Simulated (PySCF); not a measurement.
C2H10Al2O2, neutral, multiplicity 1.

```xyz
16

Al     0.0000     0.0000     1.4340
Al     0.0000     0.0000    -1.4340
O     -1.2006    -0.2250     0.0000
C     -2.6049     0.0290     0.0000
H     -2.8887     0.6156     0.8988
H     -3.1702    -0.9262     0.0000
H     -2.8887     0.6156    -0.8988
H     -0.4055     1.3415     2.2089
H      0.4055    -1.3415     2.2089
O      1.2006     0.2250     0.0000
C      2.6049    -0.0290     0.0000
H      2.8887    -0.6156    -0.8988
H      2.8887    -0.6156     0.8988
H      3.1702     0.9262     0.0000
H     -0.4055     1.3415    -2.2089
H      0.4055    -1.3415    -2.2089
```
Charge 0, spin multiplicity 1.

Coordinates come from a PBE-D3(BJ)/def2-SVP optimisation. The isomer is the one that the SMILES or the coordinates give; other isomers of the formula were not compared.

The numbers are results of PBE/pcSseg-1 run with PySCF, not measurements. Non-relativistic, no solvent.

Computed absolute GIAO shielding of each atom: isotropic value and principal components (ppm):
```csv
atom,σ(iso),σ11,σ22,σ33,span
Al1,407.0,342.1,388.0,491.0,148.9
Al2,407.0,342.1,388.0,491.0,148.9
O3,309.9,268.3,315.3,346.0,77.7
C4,124.0,91.0,101.9,179.2,88.3
H5,27.2,23.1,25.1,33.2,10.1
H6,27.3,23.1,24.9,33.8,10.7
H7,27.2,23.1,25.1,33.2,10.1
H8,26.7,24.1,24.5,31.5,7.4
H9,26.7,24.1,24.5,31.5,7.4
O10,309.9,268.3,315.3,346.0,77.7
C11,124.0,91.0,101.9,179.2,88.3
H12,27.2,23.1,25.1,33.2,10.1
H13,27.2,23.1,25.1,33.2,10.1
H14,27.3,23.1,24.9,33.8,10.7
H15,26.7,24.1,24.5,31.5,7.4
H16,26.7,24.1,24.5,31.5,7.4
```
